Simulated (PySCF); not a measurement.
PySCF was given this input:
```python
from pyscf import gto, scf, mp

mol = gto.M(
    atom='''
C    -0.53205616   -0.86345666    0.14388559
C     0.60418263   -1.18011352   -0.35438501
C     1.05943595    0.25463779   -0.27272510
C     0.08461013    1.12149630    0.09047123
C    -1.19724398    0.37659824    0.36352611
H     1.17786828   -2.03625580   -0.63843588
H     2.10066614    0.46260954   -0.46133939
H     0.18898738    2.18084087    0.24823848
H    -2.00355871    0.58350347   -0.34606612
H    -1.57753439    0.55432895    1.37296595
''',
    basis='6-31g**',
    charge=1,
    verbose=4,
)

mf = scf.RHF(mol)
mf.kernel()

pt = mp.MP2(mf)
pt.kernel()
print('E(MP2) = %.10f' % pt.e_tot)
```

What does this run give for the SCF-reference HOMO energy, SCF-reference Mulliken (on the basis functions themselves) charges in atom order, total energy, SCF-reference HOMO-LUMO gap, number of basis functions, nuclear repulsion energy?


| Item | Result |
|---|---|
| SCF-reference HOMO energy | -15.26 eV |
| SCF-reference Mulliken (on the basis functions themselves) charges in atom order | C1 0.23, C2 -0.02, C3 -0.16, C4 -0.11, C5 -0.31, H6 0.31, H7 0.27, H8 0.26, H9 0.27, H10 0.27 |
| total energy | -192.4854 Eh |
| SCF-reference HOMO-LUMO gap | 10.34 eV |
| number of basis functions | 95 |
| nuclear repulsion energy | 150.6145 Eh |
